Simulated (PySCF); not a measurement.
## Two-component Hartree-Fock for Rf⁹⁵⁺ (rutherfordium, charge +95)

Start: [He] 2s2 2p5; 2p1/2 filled at m_j = -1/2, +1/2; 2p3/2 filled at m_j = -1/2, +1/2, +3/2. Calculated with PySCF 2.14 in an uncontracted even-tempered set (16 s from 100 bohr⁻², ratio 2.4; 14 p from 140 bohr⁻², ratio 2.4; 5 d from 450 bohr⁻², ratio 2.6; 4 f from 680 bohr⁻², ratio 2.6): generalised Hartree-Fock with the X2C-1e Hamiltonian and a Gaussian nucleus; one run each with spin-orbit coupling (SO) switched off, then screened by Boettger's factors.

```json
{"spinor shell": "1s1/2", "electrons": "2", "ε, spin-free (eV)": "-169520.9", "ε, screened SO (eV)": "-169339.4", "weight of nominal j (screened SO)": "1.000", "rms radius, screened SO (bohr)": "0.0124"}
{"spinor shell": "2s1/2", "electrons": "2", "ε, spin-free (eV)": "-41872.5", "ε, screened SO (eV)": "-41821.4", "weight of nominal j (screened SO)": "1.000", "rms radius, screened SO (bohr)": "0.0500"}
{"spinor shell": "2p1/2", "electrons": "2", "ε, spin-free (eV)": "-35421.2", "ε, screened SO (eV)": "-41064.8", "weight of nominal j (screened SO)": "1.000", "rms radius, screened SO (bohr)": "0.0412"}
{"spinor shell": "2p3/2", "electrons": "3", "ε, spin-free (eV)": "-35421.2", "ε, screened SO (eV)": "-33630.0", "weight of nominal j (screened SO)": "1.000", "rms radius, screened SO (bohr)": "0.0518"}
```

```csv
quantity,spin-free,screened SO
E (hartree),-22942.37875,-23166.12276
M_J,3/2,3/2
⟨J²⟩,3.750,3.750
⟨L²⟩,2.000,2.135
⟨S²⟩,0.750,0.886
```

Each row is a mean over spinors that exchange with the open shell spreads, by up to 103.11 eV (2s1/2).

Breit and QED terms are absent; they matter most for the inner s and p1/2 levels.

Densities and radii are taken from the X2C orbitals without a picture-change correction, which distorts them close to the nucleus.

Without spin-orbit coupling the j labels of p, d and f shells carry no meaning; the spin-free column gives the mean over the occupied spinors of each nl shell.

Timing: of two timed runs behind this, the shorter took 11 s of wall time and the longer 12 s, on one thread of AMD EPYC 7R43. The hosts were shared with other jobs, which can slow a run. Work shared with other runs, such as the integrals, isn't counted.
